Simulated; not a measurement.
A set of 12 reactions (silylene extrusion), with CCSD(T)/CBS values in kJ/mol:

| reaction | ΔE |
| --- | --- |
| `C[SiH]([SiH3])C=S` → `[SiH3]C=S` + `C[SiH]` | 244.8 |
| `[AlH2][SiH2]BC[SiH3]` → `CB[SiH2][AlH2]` + `[SiH2]` | 252.0 |
| `CO[SiH](Cl)I` → `ClI` + `CO[SiH]` | 447.1 |
| `N[SiH](O)BO` → `BO` + `N[Si]O` | 99.9 |
| `[CH3][SnH2][SiH2]N` → `[CH3][SnH3]` + `N[SiH]` | 174.8 |
| `C[Si](F)(F)F` → F₂ + `C[Si]F` | 1066.0 |
| `CN([SiH2]F)[SiH2]F` → `CN[SiH2]F` + `F[SiH]` | 277.6 |
| `C[N]([GeH3])[SiH](O)F` → `C[NH][GeH3]` + `O[Si]F` | 226.7 |
| `O=C([SiH3])O[SiH2]F` → `O=CO[SiH2]F` + `[SiH2]` | 223.3 |
| `CS[SiH](N)Cl` → HCl + `CS[Si]N` | 226.4 |
| `C[SiH2][AlH][O][SiH3]` → `[AlH2][O][SiH3]` + `C[SiH]` | 235.6 |
| `CO[SiH2][SiH](O)F` → `O[SiH2]F` + `CO[SiH]` | 158.8 |

Gas-phase electronic energies from the program, PBE0-D4/def2-TZVP geometries. CCSD(T)/CBS adds triple-zeta CCSD(T) − MP2 to the extrapolated MP2 energy (def2 sets, frozen cores). This one scheme is used for every species. DFT in def2-TZVPP. B3LYP here is the variant with VWN-RPA as its local correlation; programs differ in this. def2 core potentials past Kr. For Ge, I, Sn outer-core shells are correlated without core-valence functions, which leaves a few kJ/mol of doubt a bond. Scalar relativity is left out up to krypton. Each species was taken in one conformer, which may not be the lowest.

Give the mean, mean absolute and largest difference (level minus CCSD(T)/CBS, kJ/mol) for: r2SCAN-D4, PBE0-D4, B3LYP-D4, B2PLYP, PBE, r2SCAN, B3LYP, MP2/def2-TZVPP, SCS-MP2/def2-TZVPP, HF/def2-QZVPP, SCS-MP2/def2-QZVPP, HF/CBS(def2), MP2/CBS(def2), CCSD/CBS(def2). (Best estimate.)

The program gave:
```csv
level,mean,mean absolute,largest
r2SCAN-D4,13.9,14.5,24.7
PBE0-D4,7.3,11.1,-22.7
B3LYP-D4,-10.7,10.7,-34.2
B2PLYP,-10.9,10.9,-15.1
PBE,-18.1,19.2,-78.1
r2SCAN,11.2,12.0,20.9
B3LYP,-26.1,26.1,-42.1
MP2/def2-TZVPP,12.7,12.7,32.8
SCS-MP2/def2-TZVPP,-0.6,4.3,7.5
HF/def2-QZVPP,-10.7,20.0,54.7
SCS-MP2/def2-QZVPP,4.0,5.3,19.3
HF/CBS(def2),-10.6,20.1,55.6
MP2/CBS(def2),19.8,19.8,49.9
CCSD/CBS(def2),-1.7,3.8,11.6
```

The largest T1 diagnostic in the set is 0.015, for `CO[SiH]` (customary mark 0.02).

CCSD(T)/CBS is a level of theory with its own doubt, and the functionals carry their triple-zeta basis error, so these figures describe this set and don't rank the functionals.

Wall times of runs on species here (2 to 15 atoms): PBE0-D4/def2-TZVPP single point (33 runs), 0.2 to 12 s each on 2 to 4 threads, plus one NVIDIA H100 GPU for 3 of the runs; r2SCAN-D4/def2-TZVPP single point (33 runs), 0.55 to 14 s each on 2 to 4 threads, plus one NVIDIA H100 GPU for 3 of the runs; MP2/def2-QZVPP single point (22 runs), 4.2 to 39 s each on 2 to 4 threads, plus one NVIDIA H100 GPU for 3 of the runs; PBE0-D4/def2-TZVP vibrational analysis (24 runs), 0.9 s to 4.9 min each on 2 to 4 threads. They ran on various AMD EPYC, Arm Neoverse and Intel Xeon processors (where recorded). Some hosts and some GPUs were shared with other jobs. The program was a development build.
